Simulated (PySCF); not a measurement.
One of the candidates below gave these computed data.

All candidates are C8H9N.

| technique | computed result |
| --- | --- |
| 13C NMR | chemical shifts (computed TMS as zero) by class: 156.7 (1 C), 151.3 (1 C), 124.4 (1 C), 114.6 (1 C), 113.5 (1 C), 38.2 (1 C), 35.8 (1 C), 23.2 (1 C) ppm [GIAO PBE0/pcSseg-1] |
| Dipole | 4.00 D [PBE0/def2-SVPD] |
| Rotational structure | rotational constants A, B, C: 3.683, 1.063, 0.868 GHz [GFN2-xTB] |
| NMR, other nuclei | isotropic shieldings of nuclei other than C and H, by class: -31 (1 N) ppm [GIAO PBE0/pcSseg-1] |
| 1H NMR | chemical shifts (computed TMS as zero) by class: 6.01 (1 H), 5.84 (1 H), 5.81 (1 H), 5.26 (1 H), 3.08 (1 H), 2.95 (1 H), 2.38 (1 H), 2.17 (1 H), 2.13 (1 H) ppm [GIAO PBE0/pcSseg-1] |
| UV, first state | lowest singlet excitation: 5.20 eV (239 nm, f = 0.271) [TDDFT PBE0/def2-SVPD] |
| Triplet | lowest triplet excitation (Tamm–Dancoff): 2.90 eV [TDA PBE0/def2-SVPD] |
| Polarisability | 96.7 au [PBE0/def2-SVPD] |

Gas-phase values; electronic properties from PySCF, density fitting. Levels stand in brackets. Isolated species at its GFN2-xTB geometry (one conformer only). NMR classes are plain means over equivalent atoms (diastereotopic ones count apart unless rotation or inversion swaps them), as if these changed places fast.

Problem. Which candidate is it?
A. `C=Nc1ccc(C)cc1`
B. `C=C1C[C@H](CC#N)C1=C`
C. `C=Cc1cnccc1C`
D. `C/C=N\c1ccccc1`

Solution. B. It is `C=C1C[C@H](CC#N)C1=C`. Numbering: `[CH2:1]=[C:2]1[CH2:3][C@H:4]([CH2:5][C:6]#[N:7])[C:8]1=[CH2:9]`. Its formula, C8H9N, gives 5 degrees of unsaturation: 1 ring and 4 π bonds in the structure found. 8 carbons fall into 8 classes; from least to most shielded: fully substituted alkene carbon [C8] (156.7 ppm), fully substituted alkene carbon [C2] (151.3 ppm), nitrile carbon [C6] (124.4 ppm), terminal =CH2 carbon [C9] (114.6 ppm), terminal =CH2 carbon [C1] (113.5 ppm), allylic carbon [C4] (38.2 ppm), allylic carbon [C3] (35.8 ppm), sp3 carbon next to a nitrile [C5] (23.2 ppm). Hydrogen classes from least to most shielded: 1 H on a terminal =CH2 carbon, C9 (6.01 ppm), 1 H on a terminal =CH2 carbon, C9 (5.84 ppm), 1 H on a terminal =CH2 carbon, C1 (5.81 ppm), 1 H on a terminal =CH2 carbon, C1 (5.26 ppm), 1 H on an allylic carbon, C4 (3.08 ppm), 1 H on an allylic carbon, C3 (2.95 ppm), 1 H on an sp3 carbon next to a nitrile, C5 (2.38 ppm), 1 H on an allylic carbon, C3 (2.17 ppm), 1 H on an sp3 carbon next to a nitrile, C5 (2.13 ppm). The other shieldings belong to: -31 ppm, nitrile nitrogen [N7]. S1 is mainly HOMO→LUMO (weight 0.98); the largest Löwdin shares of the orbital it empties are 0.26 on a terminal =CH2 carbon, 0.24 on a terminal =CH2 carbon, 0.17 on a fully substituted alkene carbon and 0.16 on a fully substituted alkene carbon, of the orbital it fills 0.21 on a terminal =CH2 carbon, 0.20 on a terminal =CH2 carbon and 0.15 on each of 2 atoms of one kind (fully substituted alkene carbon). The optimised geometry has point group C1 and is an asymmetric top.

The others, at the same levels:
- `C=Nc1ccc(C)cc1` fails: it has 6 carbon classes against 8; its computed 13C shifts are 154.9 (1 C), 152.9 (1 C), 141.0 (1 C), 134.8 (2 C), 125.5 (2 C), 23.8 (1 C) ppm, 1H shifts are 7.72 (1 H), 7.48 (2 H), 7.36 (1 H), 7.15 (2 H), 2.50 (3 H) ppm and lowest singlet excitation is 4.10 eV (302 nm, f = 0.102) (against 5.20 eV).
- `C=Cc1cnccc1C` fails: its computed 13C shifts are 155.5 (1 C), 152.7 (1 C), 148.8 (1 C), 141.2 (1 C), 137.9 (1 C), 129.3 (1 C), 123.8 (1 C), 22.6 (1 C) ppm, 1H shifts are 8.97 (1 H), 8.76 (1 H), 7.20 (1 H), 7.15 (1 H), 6.06 (1 H), 5.68 (1 H), 2.45 (3 H) ppm and rotational constant A is 2.547 GHz (against 3.683 GHz).
- `C/C=N\c1ccccc1` fails: it has 6 carbon classes against 8; its computed 13C shifts are 163.9 (1 C), 155.7 (1 C), 134.5 (2 C), 126.9 (1 C), 121.4 (2 C), 20.9 (1 C) ppm, 1H shifts are 7.90 (1 H), 7.60 (2 H), 7.23 (1 H), 6.81 (2 H), 1.88 (3 H) ppm and smallest rotational constant is 0.997 GHz (against 0.868 GHz).

Each candidate is one conformer, not necessarily the lowest. The conformers computed, where there is a choice (atom-mapped SMILES and torsion angles):
- `[CH2:1]=[C:2]1[CH2:3][C@H:4]([CH2:5][C:6]#[N:7])[C:8]1=[CH2:9]`: C3–C4–C5–C6 -175°
- `[CH2:1]=[N:2][c:3]1[cH:4][cH:5][c:6]([CH3:7])[cH:8][cH:9]1`: C1–N2–C3–C4 139°
- `[CH2:1]=[CH:2][c:3]1[cH:4][n:5][cH:6][cH:7][c:8]1[CH3:9]`: C1–C2–C3–C4 -33°
- `[CH3:1]/[CH:2]=[N:3]\[c:4]1[cH:5][cH:6][cH:7][cH:8][cH:9]1`: C2–N3–C4–C5 -76°

Wall-clock times with 18 atoms in the input: PBE0/pcSseg-1 NMR shielding (4 runs), 32 s to 2.6 min each; TDDFT PBE0/def2-SVPD (2 runs), 64 s to 2 min each. They ran on one thread of Arm Neoverse V1 or Intel Xeon at 2.5 GHz (where recorded). Each time covers all that its run computed. Some hosts were shared with other jobs, which can slow a run.
